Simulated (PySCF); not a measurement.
Compound: C3H6BNO2.
Geometry (PBE0-D3(BJ)/def2-SVP, Å), atoms numbered from 1 in this order:
```xyz
13
C3H6BNO2 angstrom
C     -2.4397   -0.3177    0.0659
O     -1.1645   -0.8894    0.2030
B     -0.0014   -0.2206    0.1549
C      0.0144    1.3423   -0.0135
N      0.0264    2.4947   -0.1381
O      1.1484   -0.9056    0.2558
C      2.4363   -0.3471    0.2224
H     -2.9001   -0.6682   -0.8710
H     -3.0706   -0.6456    0.9044
H     -2.4072    0.7838    0.0536
H      3.0186   -0.8378   -0.5720
H      2.9393   -0.5305    1.1840
H      2.4192    0.7384    0.0324
```

The calculation used PySCF, PBE0-D3(BJ)/def2-SVP geometry optimisation, gas phase.

Masses are those of the commonest isotopes; rigid-rotor values at the optimised geometry. The values belong to one conformer with, in the numbering `[CH3:1][O:2][B:3]([C:4]#[N:5])[O:6][CH3:7]`, C1–O2–B3–C4 2°, O2–B3–O6–C7 180°.

Question: What are A, B and C (MHz)?

Answer: Ia = 144.35, Ib = 236.49, Ic = 374.39 u·Å²; 505379 MHz·u·Å²/I gives A = 3501, B = 2137, C = 1350 MHz.

Question: Classify the top.

Answer: An asymmetric top. Ray's parameter κ = (2B − A − C)/(A − C) = -0.268; −1 is the prolate and +1 the oblate limit.

Question: What does the inertial defect say?

Answer: Not planar: Δ = Ic − Ia − Ib = -6.45 u·Å². For a rigid frame Δ = −2 Σ m c², so Σ m c² = 3.22 u·Å² lies off the ab plane: 3.21 from hydrogen and 0.01 from heavier atoms. The atom farthest from that plane is 0.97 Å away.

Question: Give the other two planar moments, Paa and Pbb, and the rms extents of the mass along the axes.

Answer: Paa = Σ m a² = (Ib + Ic − Ia)/2 = 233.26 and Pbb = Σ m b² = (Ia + Ic − Ib)/2 = 141.13 u·Å². With the mass M = 99.05 u, the rms extents √(P/M) along a, b and c are 1.53, 1.19, 0.18 Å.

Question: List the rotational levels J(Ka,Kc) to J = 4 (K).

Answer: Above 0(0,0), as E/k:
J = 1: 1(0,1) 0.167, 1(1,1) 0.233, 1(1,0) 0.271
J = 2: 2(0,2) 0.490, 2(1,2) 0.530, 2(1,1) 0.643, 2(2,1) 0.839, 2(2,0) 0.852
J = 3: 3(0,3) 0.949, 3(1,3) 0.968, 3(1,2) 1.192, 3(2,2) 1.341, 3(2,1) 1.396, 3(3,1) 1.770, 3(3,0) 1.773
J = 4: 4(0,4) 1.536, 4(1,4) 1.544, 4(1,3) 1.904, 4(2,3) 2.001, 4(2,2) 2.138, 4(3,2) 2.458, 4(3,1) 2.475, 4(4,1) 3.033, 4(4,0) 3.033

Question: Which lines would a microwave search look for?

Answer: The dipole components are |μa| = 0.00 D, |μb| = 1.35 D, |μc| = 0.06 D. The squared components, which scale the intensities, stand as 0.00 : 1.00 : 0.00 (a : b : c). Some of the stronger lines:

```
type  branch         J(Ka,Kc)    MHz  lower level (cm⁻¹)
   b       Q  2(1,1) ← 2(0,2)   3193               0.340
   b       Q  3(2,1) ← 3(1,2)   4244               0.829
   b       Q  2(2,0) ← 2(1,1)   4347               0.447
   b       R  1(1,1) ← 0(0,0)   4851               0.000
   b       R  2(0,2) ← 1(1,1)   5355               0.162
   b       Q  2(2,1) ← 2(1,2)   6453               0.368
   b       Q  4(3,1) ← 4(2,2)   7027               1.486
   b       R  3(1,2) ← 2(2,1)   7354               0.583
   b       R  2(1,2) ← 1(0,1)   7551               0.116
   b       Q  3(2,2) ← 3(1,3)   7774               0.673
   b       Q  3(3,0) ← 3(2,1)   7845               0.970
   b       Q  3(3,1) ← 3(2,2)   8928               0.932
   b       Q  4(2,3) ← 4(1,4)   9532               1.073
   b       R  4(1,3) ← 3(2,2)  11725               0.932
   b       R  4(0,4) ← 3(1,3)  11832               0.673
   b       R  2(2,1) ← 1(1,0)  11853               0.188
   b       Q  4(4,1) ← 4(3,2)  11979               1.708
   b       R  3(2,2) ← 2(1,1)  14552               0.447
   b       R  4(2,3) ← 3(1,2)  16850               0.829
   b       R  4(3,1) ← 3(2,2)  23622               0.932
   b       R  4(4,1) ← 3(3,0)  26258               1.232
```

Stationary, but not proved a minimum. Zero-point vibration and centrifugal distortion are left out. A rigid rotor knows nothing of internal rotation, which can split or shift real lines. Quadrupole hyperfine structure (11B, 14N) is left out.

Hardware: one thread, Arm Neoverse V1 (aarch64), shared host. Cost: 35 s of wall time, 0.47 GiB resident at most. These figures are those of the optimisation.
